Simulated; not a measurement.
Consider the silylene formation by 1,1-elimination: `F[SiH](Cl)C(F)(F)F` → `FC(F)(F)F` + `[SiH]Cl`.

Computed with an electronic-structure code on PBE0-D4/def2-TZVP structures; ΔE is electronic, products minus reactants. CCSD(T)/CBS adds triple-zeta CCSD(T) − MP2 to the extrapolated MP2 energy (def2 sets, frozen cores). This one scheme is used for every species. Functionals use def2-TZVPP. HSE06 is defined as in plane-wave codes.

`F[SiH](Cl)C(F)(F)F`:

```xyz
8

F     0.418    0.943    1.800
Si    0.784    0.395    0.362
Cl    1.215    1.930   -0.877
C    -0.787   -0.499   -0.308
F    -1.138   -1.511    0.504
F    -1.843    0.315   -0.414
F    -0.558   -1.025   -1.522
H     1.909   -0.548    0.454
```

`FC(F)(F)F`:

Cartesian coordinates in Å:
```
F 0.912 0.785 -0.538
C 0.000 0.000 0.000
F -1.190 0.329 -0.460
F 0.260 -1.254 -0.312
F 0.018 0.139 1.311
```

`[SiH]Cl`:

Cartesian coordinates in Å:
```
Si 0.423 -0.693 -0.150
Cl 0.595 1.377 -0.212
H -1.018 -0.684 0.361
```

```csv
level,ΔE (kJ/mol)
HSE06-D4,321.5
ωB97M-V,318.3
PBE-QIDH,330.1
r2SCAN,336.0
RPA@PBE/def2-TZVPP,300.0
CCSD(T)/def2-SVP,266.8
SCS-MP2/def2-QZVPP,338.5
MP2/CBS(def2),353.6
```

What does CCSD(T)/CBS give? (Estimate.)

The program gave: +330.9 kJ/mol. The listed levels differ from it by -9.4, -12.6, -0.8, 5.1, -30.9, -64.1, 7.6, 22.7 kJ/mol.

Largest T1 diagnostic among the species: 0.013.

At CCSD(T), def2-SVP lies −64.2 kJ/mol from the extrapolated value and def2-TZVPP −14.8 kJ/mol. The D4 term adds +15.2 kJ/mol with B3LYP and +8.3 kJ/mol with PBE0; it sums over pairs of atoms, weighted by their polarisabilities, and B3LYP, whose exchange is more repulsive, gets the larger term.

B3LYP here is the variant with VWN-RPA as its local correlation; programs differ in this.

CCSD(T)/CBS has its own doubt, a few kJ/mol and more with outer-core shells, so smaller differences from it don't rank the levels.

Wall-clock times of runs on species here (3 to 8 atoms): CCSD(T)/def2-SVP single point (3 runs), 0.55 to 11 s each; HSE06-D4/def2-TZVPP single point (2 runs), 2.4 to 4.2 s each; wB97M-V/def2-TZVPP single point (3 runs), 5.5 to 14 s each; PBE0-D4/def2-TZVP relaxation (3 runs), 5.5 to 44 s each; CCSD(T)/def2-TZVPP single point (3 runs), 2.2 s to 5.8 min each; PBE0-D4/def2-TZVP vibrational analysis (3 runs), 11 s to 2.7 min each. They ran on 2 to 4 threads (processor not recorded). The program was a development build.
